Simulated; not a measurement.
One change: `C[Se]BCl` becomes `C[Se][BH][AlH2]`.

PBE0-D4/def2-TZVP geometries, multiplicity 1. Each molecule was computed in one conformer, which needn't be the lowest.

Scalar relativity is left out up to krypton.

```json
{"property": "LUMO energy (B3LYP/def2-TZVPP) / eV", "`C[Se]BCl`": "-1.39"}
{"property": "HOMO energy (PBE/def2-TZVPP) / eV", "`C[Se]BCl`": "-6.24"}
{"property": "HOMO energy (B3LYP/def2-TZVPP) / eV", "`C[Se]BCl`": "-7.08"}
{"property": "HOMO–LUMO gap (B3LYP/def2-TZVPP) / eV", "`C[Se]BCl`": "5.69"}
{"property": "LUMO energy (PBE/def2-TZVPP) / eV", "`C[Se]BCl`": "-2.09"}
{"property": "HOMO–LUMO gap (PBE0/def2-TZVPP) / eV", "`C[Se]BCl`": "6.09"}
```

Question: Give the same properties after the change, and the shifts. (Estimate.)

Answer: Computed: 
```tsv
property	`C[Se][BH][AlH2]`	shift
LUMO energy (B3LYP/def2-TZVPP) / eV	-1.84	-0.45
HOMO energy (PBE/def2-TZVPP) / eV	-6.06	0.18
HOMO energy (B3LYP/def2-TZVPP) / eV	-7.00	0.08
HOMO–LUMO gap (B3LYP/def2-TZVPP) / eV	5.16	-0.53
LUMO energy (PBE/def2-TZVPP) / eV	-2.55	-0.46
HOMO–LUMO gap (PBE0/def2-TZVPP) / eV	5.48	-0.61
```

With PBE0 the HOMO rises by 0.12 eV and the LUMO falls by 0.49 eV, so the gap narrows by about 0.61 eV. PBE moves the HOMO by 0.18 eV and ωB97M-V by 0.14 eV.

B3LYP here is the variant with VWN-RPA as its local correlation; programs differ in this.

Spin–orbit coupling is left out; it splits and shifts lone-pair levels of the heavy atoms by tenths of an eV.

Positive LUMOs are unbound, so they and the gaps depend on the basis.

Wall times of runs on species here (8 to 10 atoms): PBE0-D4/def2-TZVPP single point (2 runs), 2.2 to 2.4 s each; B97M-V/def2-TZVPP single point, 7 s; wB97M-V/def2-TZVPP single point (2 runs), 7.5 to 8.5 s each; PBE0-D4/def2-TZVP relaxation (2 runs), 47 to 76 s each; PBE0-D4/def2-TZVP vibrational analysis, 91 s. They ran on 4 threads of Arm Neoverse V1 or Intel Xeon 6975P-C. The hosts were shared, so the times are rough. The program was a development build.
